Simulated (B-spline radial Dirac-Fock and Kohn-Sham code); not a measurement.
Atomic moscovium: differential elastic cross section for electrons at 5 keV

Method: relativistic (Dirac) partial waves in the static field of the Dirac-Fock atom with Furness-McCarthy exchange, without polarisation or absorption potentials. Computed with a radial finite-basis atomic code.

The run's input, task.json:

```json
{"items": [{
  "Z": 115,
  "q": 0,
  "cfg": [[1, 0, 2], [2, 0, 2], [2, 1, 6], [3, 0, 2], [3, 1, 6], [3, 2, 10], [4, 0, 2], [4, 1, 6], [4, 2, 10], [4, 3, 14], [5, 0, 2], [5, 1, 6], [5, 2, 10], [5, 3, 14], [6, 0, 2], [6, 1, 6], [6, 2, 10], [7, 0, 2], [7, 1, 3]],
  "A": 290,
  "rrms": 6.1036,
  "do": "elastic",
  "energies": [[5000, 0]],
  "theta": [0, 1, 2, 3, 5, 7, 10, 15, 20, 25, 30, 40, 50, 60, 70, 80, 90, 100, 110, 120, 130, 140, 150, 160, 170, 180]
}]}
```

Command: `python xray2_run.py task.json out`

```csv
θ (°),dσ/dΩ (a₀²/sr),Sherman function
0,422,0.000
1,357,0.000
2,235,0.000
3,140,0.000
5,49.9,-0.001
7,20.3,-0.001
10,7.14,0.001
15,2.30,0.010
20,1.04,0.018
25,0.569,0.003
30,0.346,-0.035
40,0.165,-0.081
50,0.102,0.058
60,0.0623,0.234
70,0.0343,0.165
80,0.0237,-0.317
90,0.0300,-0.389
100,0.0410,-0.120
110,0.0412,0.130
120,0.0260,0.397
130,0.00795,0.768
140,0.00994,-0.450
150,0.0474,-0.307
160,0.113,-0.158
170,0.176,-0.068
180,0.202,0.000
```

Question: What integrated cross sections go with this distribution?

Answer: The total elastic cross section is 6.30 a₀², the first transport cross section 0.611 a₀² and the second, weighted with (3/2) sin²θ, 0.738 a₀². The mean deflection is ⟨1 − cos θ⟩ = 0.0970, and 3.9 % of the collisions scatter beyond 90°.

On this grid of angles the cross section has minima near 80°, 130°.

Phase shifts modulo π (rad) for κ = −1 to −5: 1.334, -1.098, 0.262, -1.269, 0.655.
